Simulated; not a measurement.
Values are calculated unless marked as measured or tabulated.
Task: All-electron atom: the actinium ion Ac2+ in [Rn] 7s1. Code: a radial shooting solver on a logarithmic mesh with Libxc functionals. Model: non-relativistic Kohn-Sham, Slater X-alpha with alpha = 1.048, spin-polarised, spherical densities, point nucleus; open shells are filled with parallel spins first (spin-orbit coupling, left out, can overturn this in heavy ions); relativity is left out, which matters for an element this heavy. Some entries of the table are withheld. Estimate them.

| orbital | occ. | eigenvalue (eV) | r(max) (bohr) | <r^2> (bohr^2) |
|---|---|---|---|---|
| 1s up | 1 | -94167.58 | 0.01127 | 0.0003849 |
| 1s down | 1 | -94167.57 | 0.01127 | 0.0003849 |
| 2s up | 1 | -16298.41 | 0.06099 | 0.005912 |
| 2s down | 1 | -16298.41 | 0.06099 | 0.005912 |
| 2p up | 3 | -15772.00 | 0.04718 | 0.004338 |
| 2p down | 3 | -15771.99 | 0.04718 | 0.004338 |
| 3s up | 1 | -4090.685 | 0.1650 | 0.03573 |
| 3s down | 1 | -4090.677 | 0.1650 | 0.03573 |
| 3p up | 3 | -3830.906 | 0.1546 | 0.03259 |
| 3p down | 3 | -3830.899 | 0.1546 | 0.03259 |
| 3d up | 5 | -3341.470 | 0.1205 | 0.02469 |
| 3d down | 5 | -3341.464 | 0.1205 | 0.02469 |
| 4s up | 1 | -1031.638 | 0.3608 | 0.1619 |
| 4s down | 1 | -1031.625 | 0.3608 | 0.1619 |
| 4p up | 3 | -912.0746 | 0.3575 | 0.1628 |
| 4p down | 3 | -912.0620 | 0.3575 | 0.1628 |
| 4d up | 5 | -688.2385 | 0.3451 | 0.1626 |
| 4d down | 5 | -688.2258 | 0.3451 | 0.1626 |
| 4f up | 7 | -378.1750 | 0.2946 | 0.1563 |
| 4f down | 7 | -378.1626 | 0.2946 | 0.1563 |
| 5s up | 1 | -238.3138 | 0.7491 | 0.6990 |
| 5s down | 1 | -238.2812 | 0.7491 | 0.6989 |
| 5p up | 3 | -192.8442 | 0.7739 | 0.7670 |
| 5p down | 3 | -192.8077 | 0.7739 | 0.7668 |
| 5d up | 5 | -113.6861 | 0.8382 | 0.9745 |
| 5d down | 5 | -113.6379 | 0.8382 | 0.9742 |
| 6s up | 1 | -51.8665 | (1) | 3.330 |
| 6s down | 1 | -51.6907 | (2) | 3.293 |
| 6p up | 3 | -38.7191 | 1.744 | 4.124 |
| 6p down | 3 | -38.4176 | 1.741 | 4.019 |
| 7s up | 1 | -15.9060 | 3.570 | (3) |
| 7s down | 0 | -13.2576 | 3.434 | (4) |

Result: 
(1) 6s up r(max) (bohr): 1.599
(2) 6s down r(max) (bohr): 1.598
(3) 7s up <r^2> (bohr^2): 15.85
(4) 7s down <r^2> (bohr^2): 15.30

Run time: the run behind this took 0.22 s of wall time on one thread (processor not recorded).
